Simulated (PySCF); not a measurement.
Isomers of C3H9Ga. Theory: PySCF, PBE0-D3(BJ)/def2-SVP geometry optimisation, gas phase. One conformer each; no zero-point energy, no entropy. No frequencies were run at this level. Point groups hold within 0.08 Å.

Question: Order them by energy at this level, lowest first, and give relative energies in kcal/mol.
A. `[CH3:1][CH2:2][CH2:3][GaH2:4]` with C1–C2–C3–Ga4 64°, C2–C3–Ga4–H -164° and 18°
B. GaH2(iPr), `[H][Ga]([H])[CH](C)C`
C. trimethylgallium (`[CH3][Ga]([CH3])[CH3]`)

Answer: C (0.0), A (14.6), B (17.2).

```
               SMILES       E (Eh)  E rel (kcal/mol)  dipole (D)  point group      A, B, C (MHz)
[CH3][Ga]([CH3])[CH3]  -2043.86173               0.0        0.04      near Cs   4998, 4823, 2572
        CC[CH2][GaH2]  -2043.83848              14.6        0.89           C1  10417, 2185, 1961
 [H][Ga]([H])[CH](C)C  -2043.83430              17.2        0.81      near Cs   7621, 2779, 2246
```

Time and hardware: 3 timed runs behind this (PBE0-D3(BJ)/def2-SVP geometry optimisation; inputs of 13 atoms) took 20 to 79 s of wall time each, on one thread of Arm Neoverse V1 or Intel Xeon Platinum 8488C (where recorded). Some hosts were shared with other jobs, which can slow a run.
